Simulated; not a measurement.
Reactions of `B[CH2][SnH2][F]`.

Gas-phase electronic energies from the program, PBE0-D4/def2-TZVP geometries. CCSD(T)/CBS adds triple-zeta CCSD(T) − MP2 to the extrapolated MP2 energy (def2 sets, frozen cores). This one scheme is used for every species. DFT in def2-TZVPP. def2 core potentials past Kr. For Ga, I, Sn outer-core shells are correlated without core-valence functions, which leaves a few kJ/mol of doubt a bond. Scalar relativity is left out up to krypton. One conformer a species, not always the lowest.

```tsv
reaction	CCSD(T)/CBS(def2) (kJ/mol)
`B[CH2][SnH2][F]` + H–F → `F[CH2][SnH2][F]` + BH₃	?
`B[CH2][SnH2][F]` + `[SiH3][GaH][SH]` → `B[S][GaH][SiH3]` + `[CH3][SnH2][F]`	-53
`B[CH2][SnH2][F]` + `FCS` → `BCSCF` + `[F][SnH3]`	67
`B[CH2][SnH2][F]` + `FC[SiH2][SiH3]` → `BC(F)[SiH2][SiH3]` + `[CH3][SnH2][F]`	13
`B[CH2][SnH2][F]` + CH₄ → `B[CH2][SnH2][CH3]` + H–F	72
`B[CH2][SnH2][F]` + HI → `[F][SnH2][I]` + `BC`	?
`B[CH2][SnH2][F]` + `BOC(C)C` → `CC(C)[O][SnH2][F]` + `BCB`	120
`B[CH2][SnH2][F]` + `N[SiH2]F` → `BN[SiH2]F` + `[CH3][SnH2][F]`	-101
`B[CH2][SnH2][F]` + HCl → `B[CH2][SnH2][Cl]` + H–F	?
`B[CH2][SnH2][F]` + `C=CCN` → `BNCC=C` + `[CH3][SnH2][F]`	-133
```

Problem. Fill in the missing values. (Best estimate.)

Solution. The program gave: `B[CH2][SnH2][F]` + H–F → `F[CH2][SnH2][F]` + BH₃: +163.5 kJ/mol; `B[CH2][SnH2][F]` + HI → `[F][SnH2][I]` + `BC`: -95.9 kJ/mol; `B[CH2][SnH2][F]` + HCl → `B[CH2][SnH2][Cl]` + H–F: -39.6 kJ/mol.

Largest T1 diagnostic: 0.014, for `B[S][GaH][SiH3]`.

Wall times of runs on species here (2 to 15 atoms): PBE0-D4/def2-TZVPP single point (26 runs), 0.15 to 9.5 s each on 2 to 4 threads, plus one NVIDIA H100 GPU for one of the runs; PBE0-D4/def2-TZVP vibrational analysis (19 runs), 1.2 s to 2.8 min each on 2 to 4 threads, plus one NVIDIA H100 GPU for one of the runs. They ran on various AMD EPYC, Arm Neoverse and Intel Xeon processors (where recorded). Some hosts and some GPUs were shared with other jobs. The program was a development build.
